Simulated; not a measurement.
The numbers below are computed, except where a source is named.
Species: Sn+. Configuration: [Kr] 4d10 5s2 5p0.5 6p0.5 (fractional occupations, a model configuration). Code: a radial shooting solver on a logarithmic mesh with Libxc functionals. Model: scalar-relativistic Kohn-Sham, TASK exchange with Perdew-Wang LDA correlation, spin-polarised, spherical densities, finite nucleus; open shells are filled with parallel spins first (spin-orbit coupling, left out, can overturn this in heavy ions); meta-GGA in the generalised Kohn-Sham scheme; Fermi nuclear charge, rms radius 4.6519 fm.

X-ray form factor f0, the Fourier transform of the density (f0(0) = 49):

| sin(theta)/lambda (1/angstrom) | f0 (electrons) |
|---|---|
| 0.05 | 47.905 |
| 0.1 | 45.881 |
| 0.15 | 43.321 |
| 0.2 | 40.427 |
| 0.25 | 37.546 |
| 0.3 | 34.818 |
| 0.4 | 29.990 |
| 0.5 | 26.086 |
| 0.6 | 23.081 |
| 0.8 | 19.068 |
| 1 | 16.367 |
| 1.25 | 13.488 |
| 1.5 | 10.918 |
| 2 | 7.354 |

The run behind this needed 0.28 s of wall time on one thread (processor not recorded).
